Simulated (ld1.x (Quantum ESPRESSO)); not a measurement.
## Building the ultrasoft potential for V (Z = 23) (LDA (PZ), scalar-relativistic).

ld1.x (Quantum ESPRESSO) 7.5 was run on this input:

```
&input
   title='V', zed=23., rel=1, dft='PZ', iswitch=3,
   config='[Ar] 3d3 4s2 4p0',
   nld=3, rlderiv=3.70, eminld=-2.0, emaxld=5.0, deld=0.02
 /
 &inputp
   pseudotype=3, tm=.true., lloc=-1, rcloc=1.10,
   nlcc=.true., new_core_ps=.true.,
   file_pseudopw='V.UPF', file_wfcaegen='ae.wfc', file_wfcncgen='nc.wfc', file_beta='beta', file_chi='chi', file_wfcusgen='us.wfc'
 /
6
4S  1  0   2.00   0.00  2.25  3.15  0.0
4S  1  0   0.00   3.60  2.25  3.15  0.0
4P  2  1   0.00   0.00  3.15  3.40  0.0
4P  2  1   0.00   1.35  3.15  3.40  0.0
3D  3  2   3.00   0.00  1.30  1.40  0.0
3D  3  2   0.00   1.80  1.30  1.40  0.0
 &test
   configts(1)='3d3 4s2 4p0'
 /
```

Command:

```bash
ld1.x < V.in > V.out
```

The program printed (shortened: banner, matrices, multipoles, cross overlaps and the repeated all-electron block are left out):

```
Program LD1 v.7.5
     --------------------------- All-electron run ----------------------------

     V
     scalar relativistic calculation

     atomic number is 23.00
     dft =PZ   lsd =0 sic =0 latt =0  beta=0.20 tr2=1.0E-14
     Exchange-correlation= PZ
                           (   1   1   0   0   0   0   0)
     mesh =1181 r(mesh) = 100.93793 a.u. xmin = -7.00 dx = 0.01250
     1 Ry =  13.60569312 eV, c = 137.03599908

     n l     nl                  e(Ry)          e(Ha)          e(eV)
     1 0     1S 1( 2.00)      -393.3037      -196.6518     -5351.1689
     2 0     2S 1( 2.00)       -44.1790       -22.0895      -601.0860
     2 1     2P 1( 6.00)       -36.9577       -18.4788      -502.8345
     3 0     3S 1( 2.00)        -5.1322        -2.5661       -69.8273
     3 1     3P 1( 6.00)        -3.2306        -1.6153       -43.9546
     3 2     3D 1( 3.00)        -0.3954        -0.1977        -5.3801
     4 0     4S 1( 2.00)        -0.3567        -0.1783        -4.8529
     4 1     4P 1( 0.00)        -0.1125        -0.0562        -1.5301

     final scf error:  4.8E-16 reached in  27 iterations

     Etot =   -1894.116398 Ry,    -947.058199 Ha,  -25770.766454 eV

     Ekin =    1910.647897 Ry,     955.323949 Ha,   25995.688953 eV
     Encl =   -4512.265327 Ry,   -2256.132663 Ha,  -61392.497328 eV
     Eh   =     793.743503 Ry,     396.871751 Ha,   10799.430514 eV
     Exc  =     -86.242471 Ry,     -43.121235 Ha,   -1173.388593 eV

     normalization and overlap integrals

     s(1S/1S) =  1.000000  <r> =   0.0666  <r2> =    0.0060  r(max) =   0.0435
     s(2S/2S) =  1.000000  <r> =   0.3091  <r2> =    0.1129  r(max) =   0.2565
     s(2P/2P) =  1.000000  <r> =   0.2745  <r2> =    0.0929  r(max) =   0.2074
     s(3S/3S) =  1.000000  <r> =   0.9504  <r2> =    1.0435  r(max) =   0.8204
     s(3P/3P) =  1.000000  <r> =   1.0180  <r2> =    1.2241  r(max) =   0.8411
     s(3D/3D) =  1.000000  <r> =   1.4464  <r2> =    2.8383  r(max) =   0.8843
     s(4S/4S) =  1.000000  <r> =   3.3220  <r2> =   12.7668  r(max) =   2.7237
     s(4P/4P) =  1.000000  <r> =   4.6184  <r2> =   25.2147  r(max) =   3.6310

     ------------------------ End of All-electron run ------------------------

     --------------------- Generating US pseudopotential ---------------------

      Generating local potential from pseudized AE potential:
      Matching radius rcloc =   1.1000

      Local pseudo, rcloc= 1.094 Estimated cut-off energy=    20.53 Ry

      Computing core charge for nlcc:

       r > 1.49 : true rho core
      Core charge pseudized with two Bessel functions
      Integrated core pseudo-charge :   8.81

      Wfc   4S  rcut= 2.258  Using Troullier-Martins method
      Wfc-us  4S rcutus= 3.125  Estimated cut-off energy=     4.74 Ry

      Wfc   4S  rcut= 2.258  Using Troullier-Martins method
      Wfc-us  4S rcutus= 3.125  Estimated cut-off energy=     5.02 Ry

      Wfc   4P  rcut= 3.125  Using Troullier-Martins method
      Wfc-us  4P rcutus= 3.369  Estimated cut-off energy=     6.52 Ry

      Wfc   4P  rcut= 3.125  Using Troullier-Martins method
      Wfc-us  4P rcutus= 3.369  Estimated cut-off energy=    11.37 Ry

      Wfc   3D  rcut= 1.303  Using Troullier-Martins method
      Wfc-us  3D rcutus= 1.404  Estimated cut-off energy=    57.72 Ry

      Wfc   3D  rcut= 1.303  Using Troullier-Martins method
      Wfc-us  3D rcutus= 1.404  Estimated cut-off energy=    79.54 Ry

     ------------------- End of pseudopotential generation -------------------

     Computing logarithmic derivative in   3.69979
     Computing logarithmic derivative in   3.69979
     Computing the partial wave expansion
     R is outside the sphere for l=    0 j= 0.00
     R is outside the sphere for l=    0 j= 0.00
     R is outside the sphere for l=    1 j= 0.00
     R is outside the sphere for l=    1 j= 0.00
     R is outside the sphere for l=    2 j= 0.00
     R is outside the sphere for l=    2 j= 0.00

     ---------------------- Testing the pseudopotential ----------------------

     V
     scalar relativistic calculation

     atomic number is 23.00   valence charge is  5.00
     dft =PZ   lsd =0 sic =0 latt =0  beta=0.20 tr2=1.0E-14
     mesh =1181 r(mesh) = 100.93793 xmin = -7.00 dx = 0.01250

     n l     nl             e AE (Ry)        e PS (Ry)    De AE-PS (Ry)
     3 2     3D   1( 3.00)       -0.39543       -0.39543        0.00000
     1 0     4S   1( 2.00)       -0.35668       -0.35668        0.00000
     2 1     4P   1( 0.00)       -0.11246       -0.11246        0.00000

     eps = 3.1E-17  iter =  4

     Etot =   -1894.116398 Ry,    -947.058199 Ha,  -25770.766454 eV
     Etotps =   -25.397415 Ry,     -12.698707 Ha,    -345.549433 eV

     Ekin =      14.213878 Ry,       7.106939 Ha,     193.389657 eV
     Encl =     -39.201304 Ry,     -19.600652 Ha,    -533.360919 eV
     Ehrt =      10.942416 Ry,       5.471208 Ha,     148.879152 eV
     Ecxc =     -18.288796 Ry,      -9.144398 Ha,    -248.831749 eV
     (Ecc =     -12.963431 Ry,      -6.481715 Ha,    -176.376461 eV)
     Epseu=       6.936392 Ry,       3.468196 Ha,      94.374426 eV

     ---------------------- End of pseudopotential test ----------------------
```

Note: ghost state, extra bound levels that the all-electron valence spectrum of the same l lacks: p at -7.0 eV (s not tested). A true bound ghost makes a file unfit for plane-wave use. Its overlap operator is not positive definite in a basis up to 400 Ry (lowest eigenvalue s -0.17), so the file is unfit for use: the generalised eigenproblem breaks down once the basis is large enough, and its test numbers describe a broken file.

Generation and configuration tests took about 1.1 s on one core of a shared server CPU.
